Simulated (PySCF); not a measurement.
# A series of derivatives of C=C(CCF)[SiH2]O

Parent skeleton `[CH2:1]=[C:2]([CH2:3][CH2:4][F:5])[SiH2:6][OH:7]`; one hydrogen on atom 1 is replaced by X. Hydrogens on one atom are averaged.

Theoretical values (PySCF 2.14): shielding tensors at PBE0/pcSseg-1 (GIAO), coordinates at the GFN2-xTB level. Relativity neglected, a single conformation, in vacuum, rapidly exchanging positions averaged.

References, each an isolated molecule treated in the same way: 13C (σ = 186.93 ppm), 29Si (σ = 349.16 ppm), 1H (σ = 31.72 ppm) vs TMS; 19F (σ = 170.95 ppm) against CFCl3; H2O for 17O (σ = 336.08 ppm).

Parent (X = H): C1 137.3, C2 160.1, C3 45.6, C4 92.0, F5 -243.8, Si6 -21.3, O7 21.9, H(C1) 5.98, H(C3) 2.57 ppm. Effects are Δδ = δ(X) − δ(H), positive for deshielding.

(1) Give Δδ (ppm) for X = ethynyl, OCH3, COOH, F, C2H5, CHF2, COCH3, CHO, propynyl.

(2) Which position responds most, and to which substituents?

Results:

(1) 
```
       X                   SMILES     C1     C2     C3    C4    F5    Si6     O7  H(C1)  H(C3)
 ethynyl     C#C/C=C(\CCF)[SiH2]O  -11.0   +9.7   -7.8  -1.5  -4.0   -7.1   -3.4  +0.08  +0.46
    OCH3      CO/C=C(/CCF)[SiH2]O  +30.8  -48.1  -11.8  -7.4  -1.6   -9.0   -8.4  +0.75  -0.60
    COOH  O=C(O)/C=C(/CCF)[SiH2]O   -4.2  +28.7   -0.1  -2.0  -0.5   -9.6   +3.5  +0.51  +0.28
       F       O[SiH2]/C(=C\F)CCF  +28.1  -34.3   -9.0  -0.2  -0.5  -14.6   -2.7  +1.09  -0.20
    C2H5      CC/C=C(/CCF)[SiH2]O  +21.7  -24.6   -3.2  -5.9  -1.1  -12.1  -15.3  +0.50  +0.07
    CHF2   O[SiH2]/C(=C\C(F)F)CCF   +8.3   +0.3   +0.2  -4.7  +4.2   -6.7   +3.4  +0.56  -0.02
   COCH3  CC(=O)/C=C(\CCF)[SiH2]O   +2.1  +15.5   -6.8  +0.1  -2.0   +2.3   -8.0  +0.86  +0.72
     CHO     O=C/C=C(\CCF)[SiH2]O   +8.5  +13.9  -10.5  +1.6  -1.5   +5.2   -5.9  +0.49  +0.66
propynyl    CC#C/C=C(/CCF)[SiH2]O   -7.6   +3.1   -3.1  +0.3  -1.7  -11.9   -4.7  +0.30  +0.05
```

(2) C2: from -48.1 ppm with OCH3 to +28.7 ppm with COOH.

Unscaled 19F shifts against computed CFCl3 carry errors that often reach 10 to 50 ppm. Experimental scales use liquid or dissolved standards, which lie at an offset from isolated H2O (liquid H2O: subtract about 36 ppm).

Cost: 10 timed runs behind this (PBE0/pcSseg-1 NMR shielding; inputs of 16 to 22 atoms) needed 28 to 61 s of wall time each (median 43 s), on one thread of Arm Neoverse V1. The hosts were shared, so the times are rough.
